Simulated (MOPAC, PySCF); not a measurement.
[Zn(N(CH3)2)(H)], neutral singlet in the gas phase. 

Cartesian coordinates (Å):
```xyz
11

Zn    -0.0617    -0.0612    -0.0027
N      0.1920    -0.8601     1.6172
C      1.0995    -1.9614     1.8222
C     -0.5525    -0.5031     2.7990
H      1.8648    -1.7460     2.6136
H      0.5794    -2.9023     2.1443
H      1.6592    -2.2055     0.8941
H     -1.1851    -1.3446     3.1879
H      0.1123    -0.1990     3.6499
H     -1.2367     0.3507     2.6065
H     -0.2632     0.6180    -1.3543
```
Charge 0, multiplicity 1.

All levels are single points at this geometry (PBE-D3(BJ)/def2-SVP); Pople sets use spherical d functions. Orbital energies aren't observables, and empty levels follow the basis.

B3LYP/6-31G* (LANL2DZ on Zn) in PySCF gives HOMO (eV) = -5.21.

Question: Estimate the HOMO (eV) from each of these levels: TPSSh-D3(BJ)/def2-TZVP in PySCF; PBE/6-31G* (LANL2DZ on Zn) in PySCF; HF/3-21G in PySCF; PM3 in MOPAC; PM7 in MOPAC.

Answer: 
```
level                                HOMO (eV)
-----------------------------------  ---------
TPSSh-D3(BJ)/def2-TZVP in PySCF          -5.06
PBE/6-31G* (LANL2DZ on Zn) in PySCF      -4.17
HF/3-21G in PySCF                        -8.38
PM3 in MOPAC                             -8.72
PM7 in MOPAC                             -6.79
```
